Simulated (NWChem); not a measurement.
```
                   SMILES     formula       geometry optimised at
-  ----------------------  ----------  --------------------------
A         C=[CH][AlH][Br]    C2H4AlBr  B3LYP/6-31G* (spherical d)
B      [CH3][GeH]([F])[F]     CH4F2Ge               PBE0/def2-SVP
C       CCO[Si](Br)(Br)Br  C2H5Br3OSi         PBE-D3(BJ)/def2-SVP
D  [NH]1[SiH2][NH][GeH2]1    GeSiN2H6  B3LYP/6-31G* (spherical d)
```

Rank by dipole moment, lowest first, as NWChem gives it at B3LYP/6-311G**. Flexible species stand in one conformer each, which need not be the lowest.

D (0.85 D), C (2.04 D), A (2.36 D), B (3.30 D)
